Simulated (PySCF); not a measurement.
Compound: C₂H₁₁B₂PSi.
SMILES with atom numbers: `[CH3:1][B:2]([CH3:3])[BH:4][PH:5][SiH3:6]` (hydrogens: H7, H8, H9 on C1; H10, H11, H12 on C3; H13 on B4; H14 on P5; H15, H16, H17 on Si6)

Computed, not measured: PBE0-D3(BJ)/def2-SVP geometry optimisation, gas phase (PySCF).

**Question.** List the bond lengths, angles and torsions at this level.

**Answer.** 
```
                     bond  length (Å)   order
             C1–B2, B2–C3       1.576  single
                    B2–B4       1.674  single
                    B4–P5       1.872  single
                   P5–Si6       2.245  single
   C1–H7 and 4 like bonds       1.102  single
                    C1–H8       1.109  single
                   B4–H13       1.214  single
                   P5–H14       1.423  single
Si6–H15, Si6–H16, Si6–H17       1.494  single
```

Bonds in one row agree within 0.01 Å and their mean is given. Orders are formal, as drawn. A selection of angles:
```
      angle  degrees
   B2–C1–H7    113.7
   B2–C1–H8    104.3
   B2–C1–H9    115.9
   H7–C1–H8    106.1
   H7–C1–H9    109.8
   C1–B2–C3    118.9
   C1–B2–B4    121.0
   C3–B2–B4    120.1
  B2–C3–H11    104.7
   B2–B4–P5    122.5
  B2–B4–H13    123.1
  P5–B4–H13    114.2
  B4–P5–Si6    103.6
  B4–P5–H14    105.6
 Si6–P5–H14    102.1
 P5–Si6–H15    113.9
 P5–Si6–H16    109.2
 P5–Si6–H17    106.2
H15–Si6–H16    108.4
H15–Si6–H17    109.3
```

Torsions: C1–B2–B4–P5 76° (synclinal); B2–B4–P5–Si6 135° (anticlinal). The mirror-image conformer, all signs reversed, is as good.

B4 (three-coordinate boron) is planar (angles 123.1°, 122.5° and 114.2°, sum 359.8°, 0.04 Å off the plane of its three neighbours). P5 (three-coordinate phosphorus) is pyramidal (angles 105.6°, 103.6° and 102.1°, sum 311.3°, 0.74 Å off the plane of its three neighbours). B2 (three-coordinate boron) is planar (angles 121.0°, 120.1° and 118.9°, sum 360.0°, 0.01 Å off the plane of its three neighbours). Si6 (SiH3 silicon) is distorted tetrahedral (angles from 106.2° to 113.9°).

Point group: C1 (no symmetry element, even within 0.4 Å). No frequency check. One conformer, not necessarily the lowest.

The PBE0-D3(BJ)/def2-SVP geometry optimisation behind this (17 atoms in its input) took 1.7 min (wall time) on one thread (processor not recorded).
